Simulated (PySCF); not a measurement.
PySCF input (M06-L/def2-TZVPD) for triplet KOH, an excited spin state (the ground state is a closed-shell singlet):

```python
from pyscf import gto, scf, dft

mol = gto.M(
    atom='''
    K    -0.70539967   -0.28145487   -0.57490998
    O     1.48097262    0.48588858    1.20201230
    H     1.55481278    1.46053390    1.30719115
    ''',
    basis='def2-tzvpd',
    charge=0,
    spin=2,
    verbose=4,
)

mf = dft.UKS(mol, xc='m06l').density_fit(auxbasis='def2-universal-jkfit')
mf.grids.level = 4
mf.conv_tol = 1e-9
mf.max_cycle = 100
mf.max_memory = 1500
mf.kernel()
if not mf.converged:
    mf = mf.newton()
    mf.kernel(mf.make_rdm1())
for _ in range(2):
    mo, _, stable, _ = mf.stability(return_status=True)
    if stable:
        break
    mf.kernel(mf.make_rdm1(mo, mf.mo_occ))
mf.analyze()
```

Output (the SCF converged, but the stability check did not find the solution stable):

```
PySCF version 2.14.0

[INPUT] verbose = 4
[INPUT] num. atoms = 3
[INPUT] num. electrons = 28
[INPUT] charge = 0
[INPUT] spin (= nelec alpha-beta = 2S) = 2
[INPUT] symmetry False subgroup None
[INPUT] Mole.unit = angstrom
[INPUT] Symbol           X                Y                Z      unit          X                Y                Z       unit  Magmom
[INPUT]  1 K     -0.705399670000  -0.281454870000  -0.574909980000 AA   -1.333012184659  -0.531872620725  -1.086422408479 Bohr   0.0
[INPUT]  2 O      1.480972620000   0.485888580000   1.202012300000 AA    2.798632649780   0.918196343254   2.271474045359 Bohr   0.0
[INPUT]  3 H      1.554812780000   1.460533900000   1.307191150000 AA    2.938170329174   2.760009066643   2.470233265955 Bohr   0.0

nuclear repulsion = 34.793594646275
number of shells = 33
number of NR pGTOs = 134
number of NR cGTOs = 85
basis = def2-tzvpd
ecp = {}

******** <class 'pyscf.df.df_jk.DFUKS'> ********
method = DFUKS
initial guess = minao
damping factor = 0
level_shift factor = 0
DIIS = <class 'pyscf.scf.diis.CDIIS'>
diis_start_cycle = 1
diis_space = 8
diis_damp = 0
SCF conv_tol = 1e-09
SCF conv_tol_grad = None
SCF max_cycles = 100
direct_scf = False
number electrons alpha = 15  beta = 13
XC library pyscf.dft.libxc version 7.1.2
    S. Lehtola, C. Steigemann, M. J. T. Oliveira, and M. A. L. Marques,  SoftwareX 7, 1–5 (2018)
XC functionals = m06l
    Y. Zhao and D. G. Truhlar,  J. Chem. Phys. 125, 194101 (2006)
    Y. Zhao and D. G. Truhlar,  J. Chem. Phys. 125, 194101 (2006)
    Y. Zhao and D. G. Truhlar,  Theor. Chem. Acc. 120, 215 (2008)
radial grids:
    Treutler-Ahlrichs [JCP 102, 346 (1995); DOI:10.1063/1.469408] (M4) radial grids

becke partition: Becke, JCP 88, 2547 (1988); DOI:10.1063/1.454033
pruning grids: <function nwchem_prune>
grids dens level: 4
symmetrized grids: False
atomic radii adjust function: <function treutler_atomic_radii_adjust>
small_rho_cutoff = 0
Set gradient conv threshold to 3.16228e-05
tot grids = 73392
init E= -675.542662955895
  alpha nocc = 15  HOMO = -0.0826854915522119  LUMO = -0.0289179171014577
  beta  nocc = 13  HOMO = -0.394955510891676  LUMO = -0.390717946754156

WARN: HOMO -0.0826854915522119 >= LUMO -0.390717946754156

cycle= 1 E= -675.614600781572  delta_E= -0.0719  |g|= 0.25  |ddm|= 0.957
  alpha nocc = 15  HOMO = -0.0760497637194533  LUMO = 0.085078529398162
[...]
WARN: HOMO -0.0768022503310206 >= LUMO -0.228408875969819

Extra cycle  E= -675.641043106775  delta_E= 5.19e-09  |g|= 6.84e-05  |ddm|= 0.000192
converged SCF energy = -675.641043106775  <S^2> = 2.0061695  2S+1 = 3.0041102
**** SCF Summaries ****
Total Energy =                        -675.641043106775101
Nuclear Repulsion Energy =              34.793594646275004
One-electron Energy =                 -997.502566169296529
Two-electron Energy =                  287.067928416246446
Two-electron Coulomb Energy =          329.374712640044891
DFT Exchange-Correlation Energy =      -42.306784223798438
HOMO-LUMO gap [eV] =                    -4.125426413446980
**** MO energy ****
                             alpha | beta                alpha | beta
MO #1   energy= -129.395854014716  | -129.395279224809  occ= 1 | 1
MO #2   energy= -19.0764000459603  | -19.0521054143774  occ= 1 | 1
MO #3   energy= -13.1374423471706  | -13.1372190376054  occ= 1 | 1
MO #4   energy= -10.4241467611894  | -10.4237635553905  occ= 1 | 1
MO #5   energy= -10.4241226288848  | -10.423732830239   occ= 1 | 1
MO #6   energy= -10.4238209560419  | -10.423301082061   occ= 1 | 1
MO #7   energy= -1.33723127448904  | -1.33607960072611  occ= 1 | 1
MO #8   energy= -1.03654335624763  | -0.933451834195978 occ= 1 | 1
MO #9   energy= -0.704493589771528 | -0.703652545707154 occ= 1 | 1
MO #10  energy= -0.704201443730565 | -0.703426310007937 occ= 1 | 1
MO #11  energy= -0.702589859002286 | -0.701979409018141 occ= 1 | 1
MO #12  energy= -0.484377302317363 | -0.451291664434315 occ= 1 | 1
MO #13  energy= -0.413991544765835 | -0.315154696958146 occ= 1 | 1
MO #14  energy= -0.350384591124367 | -0.228408875969819 occ= 1 | 0
MO #15  energy= -0.0768022503310206 | 0.0105931563970145 occ= 1 | 0
MO #16  energy= -0.0266962124110739 | 0.0829313688231487 occ= 0 | 0
MO #17  energy= -0.0227374377787453 | 0.102501022078512  occ= 0 | 0
MO #18  energy= -0.0135347440768352 | 0.12827019980116   occ= 0 | 0
MO #19  energy= 0.0222010404945148 | 0.133086347965346  occ= 0 | 0
MO #20  energy= 0.0336523085309016 | 0.133626694360629  occ= 0 | 0
MO #21  energy= 0.0445928583941153 | 0.164712055231034  occ= 0 | 0
MO #22  energy= 0.0462011681450785 | 0.167999206529234  occ= 0 | 0
MO #23  energy= 0.0487666553476681 | 0.176664180533599  occ= 0 | 0
MO #24  energy= 0.050154846021734  | 0.179575380406014  occ= 0 | 0
MO #25  energy= 0.0517930324025423 | 0.193807393092193  occ= 0 | 0
MO #26  energy= 0.0658965074221483 | 0.228092380229018  occ= 0 | 0
MO #27  energy= 0.0674936772919749 | 0.231838413308452  occ= 0 | 0
MO #28  energy= 0.0876244114144357 | 0.240612484384368  occ= 0 | 0
MO #29  energy= 0.11406349699342   | 0.251867278669122  occ= 0 | 0
MO #30  energy= 0.116610907283385  | 0.259926811664376  occ= 0 | 0
MO #31  energy= 0.148326458234235  | 0.290917211525624  occ= 0 | 0
MO #32  energy= 0.227900296686522  | 0.293662959436505  occ= 0 | 0
MO #33  energy= 0.233904019605455  | 0.346928816456804  occ= 0 | 0
MO #34  energy= 0.242519099363245  | 0.350899923299934  occ= 0 | 0
MO #35  energy= 0.244810210902025  | 0.372908909177163  occ= 0 | 0
MO #36  energy= 0.248218138187373  | 0.446241758306926  occ= 0 | 0
MO #37  energy= 0.254749486525868  | 0.450172332780621  occ= 0 | 0
MO #38  energy= 0.259610149448302  | 0.467592424176203  occ= 0 | 0
MO #39  energy= 0.272174802724481  | 0.50398955605503   occ= 0 | 0
MO #40  energy= 0.284894274135165  | 0.557802714916357  occ= 0 | 0
MO #41  energy= 0.405327599883693  | 0.578729702488207  occ= 0 | 0
MO #42  energy= 0.424592675125115  | 0.624460016832817  occ= 0 | 0
MO #43  energy= 0.4249569076695    | 0.631319521204648  occ= 0 | 0
MO #44  energy= 0.471324252751147  | 0.638273939846894  occ= 0 | 0
MO #45  energy= 0.472532401365246  | 0.646427729555794  occ= 0 | 0
MO #46  energy= 0.570500006347794  | 0.65862877225658   occ= 0 | 0
MO #47  energy= 0.573567879020728  | 0.676161151591166  occ= 0 | 0
MO #48  energy= 0.648419342515676  | 0.712643422778457  occ= 0 | 0
MO #49  energy= 0.670202296958329  | 0.789978921007815  occ= 0 | 0
MO #50  energy= 0.693364611172104  | 0.815596896254827  occ= 0 | 0
MO #51  energy= 0.72704678574598   | 0.842956107628065  occ= 0 | 0
MO #52  energy= 0.838547939620763  | 0.916360378515292  occ= 0 | 0
MO #53  energy= 0.878593131042836  | 0.946974089927274  occ= 0 | 0
MO #54  energy= 1.05955676726178   | 1.06239568760254   occ= 0 | 0
MO #55  energy= 1.12356309645167   | 1.15236098069979   occ= 0 | 0
MO #56  energy= 1.12425567342329   | 1.15277492409587   occ= 0 | 0
MO #57  energy= 1.14951759445163   | 1.16143875713502   occ= 0 | 0
MO #58  energy= 1.1552464222303    | 1.17507685240115   occ= 0 | 0
MO #59  energy= 1.23198028691525   | 1.25020840314892   occ= 0 | 0
MO #60  energy= 1.49013042312733   | 1.49020650943709   occ= 0 | 0
MO #61  energy= 1.57767442921219   | 1.56168868885371   occ= 0 | 0
MO #62  energy= 1.66505789423943   | 1.68604691823994   occ= 0 | 0
MO #63  energy= 1.67954740517494   | 1.71305125444423   occ= 0 | 0
MO #64  energy= 1.69642611030133   | 1.75449276054532   occ= 0 | 0
MO #65  energy= 2.05365780527583   | 2.08123728208311   occ= 0 | 0
MO #66  energy= 2.10861493154117   | 2.10059733761394   occ= 0 | 0
MO #67  energy= 2.46386041667842   | 2.41978671523928   occ= 0 | 0
MO #68  energy= 2.66509298099501   | 2.74325640725719   occ= 0 | 0
MO #69  energy= 2.76443657423137   | 2.76713536675451   occ= 0 | 0
MO #70  energy= 2.8043893088472    | 2.77260696916782   occ= 0 | 0
MO #71  energy= 3.06741649680986   | 3.08170828039324   occ= 0 | 0
MO #72  energy= 3.80276842963477   | 3.78959980349531   occ= 0 | 0
MO #73  energy= 5.13077263234404   | 5.17494386665522   occ= 0 | 0
MO #74  energy= 5.1333759856944    | 5.18909071915419   occ= 0 | 0
MO #75  energy= 5.13986478506779   | 5.21192637629573   occ= 0 | 0
MO #76  energy= 5.14222612541923   | 5.22846270269841   occ= 0 | 0
MO #77  energy= 5.41549113224417   | 5.48054386230867   occ= 0 | 0
MO #78  energy= 5.47971282372093   | 5.48377656016138   occ= 0 | 0
MO #79  energy= 6.15099529736778   | 6.14791474401521   occ= 0 | 0
MO #80  energy= 6.35750972650866   | 6.40448048721962   occ= 0 | 0
MO #81  energy= 6.37618204043911   | 6.50226737578346   occ= 0 | 0
MO #82  energy= 6.44131369908243   | 6.50893193324159   occ= 0 | 0
MO #83  energy= 6.53203954758478   | 6.52940470283305   occ= 0 | 0
MO #84  energy= 7.04455497019438   | 6.98930754219136   occ= 0 | 0
MO #85  energy= 43.5888580859158   | 43.5891299754835   occ= 0 | 0

To work with the spin densities directly, `use mulliken_meta_spin()` only printing them here.

 ** Mulliken spin pop alpha/beta on meta-lowdin orthogonal AOs **
 ** Mulliken Spin Density (per AO)  **
spin_pop of  0 K 1s        0.00000
spin_pop of  0 K 2s        0.00002
spin_pop of  0 K 3s        0.00025
spin_pop of  0 K 4s        0.94207
spin_pop of  0 K 5s        0.00076
spin_pop of  0 K 6s       -0.00002
spin_pop of  0 K 2px      -0.00000
spin_pop of  0 K 2py      -0.00000
spin_pop of  0 K 2pz      -0.00000
spin_pop of  0 K 3px      -0.00005
spin_pop of  0 K 3py      -0.00013
spin_pop of  0 K 3pz      -0.00008
spin_pop of  0 K 4px       0.00939
spin_pop of  0 K 4py       0.00378
spin_pop of  0 K 4pz       0.00569
spin_pop of  0 K 5px       0.00016
```
